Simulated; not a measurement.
Fe tetrafluorophthalocyanine (C32H12F4FeN8). The state is a triplet with charge 0. Geometry PBE-D4/def2-SVP, basis def2-SVP.

Cartesian coordinates in Å:
```
F 0.346 0.523 7.796
C -0.058 0.172 6.563
C -1.173 -0.692 6.451
C -1.629 -1.084 5.188
C -0.946 -0.593 4.064
C 0.165 0.268 4.199
C 0.636 0.671 5.456
C 0.620 0.574 2.849
N 1.654 1.363 2.607
C 2.065 1.637 1.380
N 1.522 1.179 0.186
C 2.275 1.724 -0.847
N 2.107 1.551 -2.147
C 1.140 0.791 -2.637
N 0.183 0.077 -1.924
C -0.622 -0.572 -2.849
N -1.657 -1.360 -2.607
C -2.067 -1.636 -1.380
N -1.523 -1.178 -0.186
C -2.276 -1.724 0.847
N -2.107 -1.551 2.147
C -1.141 -0.790 2.638
N -0.185 -0.076 1.924
C -3.337 -2.559 0.300
C -4.342 -3.314 0.920
C -5.205 -4.008 0.067
F -6.191 -4.751 0.600
C -5.091 -3.967 -1.341
C -4.081 -3.207 -1.944
C -3.204 -2.503 -1.105
C -0.167 -0.266 -4.200
C -0.637 -0.668 -5.457
C 0.057 -0.168 -6.564
F -0.347 -0.518 -7.797
C 1.173 0.694 -6.451
C 1.629 1.085 -5.188
C 0.945 0.594 -4.064
C 3.337 2.558 -0.299
C 4.344 3.310 -0.920
C 5.209 4.003 -0.067
F 6.197 4.743 -0.600
C 5.094 3.962 1.341
C 4.081 3.206 1.944
C 3.203 2.503 1.105
H -1.659 -1.037 7.374
H -2.493 -1.754 5.071
H 1.499 1.341 5.573
H -4.451 -3.361 2.012
H -5.812 -4.542 -1.939
H -3.971 -3.160 -3.037
H -1.501 -1.337 -5.575
H 1.660 1.040 -7.373
H 2.493 1.754 -5.069
H 4.454 3.357 -2.012
H 5.816 4.537 1.939
H 3.972 3.158 3.037
Fe -0.001 0.001 0.000
```

```csv
run,HOMO (eV),LUMO (eV)
A,-5.01,-3.87
B,-4.74,-4.20
C,-5.63,-3.46
D,-5.01,-4.03
```

Single mean-field runs in def2-SVP are fitted with def2-universal-jkfit.

HOMO and LUMO are taken over both spins.

**Question.** The runs used B97M-V, PBE, PBE0, r2SCAN. Estimate which is which.

**Answer.** A B97M-V (0 % exact exchange); B PBE (0 % exact exchange); C PBE0 (25 % exact exchange); D r2SCAN (0 % exact exchange). Exact exchange lowers occupied and raises empty levels; among semilocal functionals meta-GGAs tend to open the gap a little, and such runs are hard to tell apart. The gap grows from 0.54 eV (PBE) to 2.17 eV (PBE0).

Timing: 4 timed runs behind this (inputs of 57 atoms) needed 13 to 61 s of wall time each, on one NVIDIA H100 GPU, with 4 threads of AMD EPYC 7R13. Among them: PBE-D4/def2-SVP single point, 13 s; B97M-V/def2-SVP single point, 61 s. Launch command: `dft run in.yaml --threads 4 --pin off --events-out ev --progress --plain --max-ram 66560MiB --backend cuda --devices 0, --max-vram 37GiB`. The times give a sense of scale, and aren't a controlled comparison. The hosts and some GPUs were shared, so the times are rough. The program was a development build.
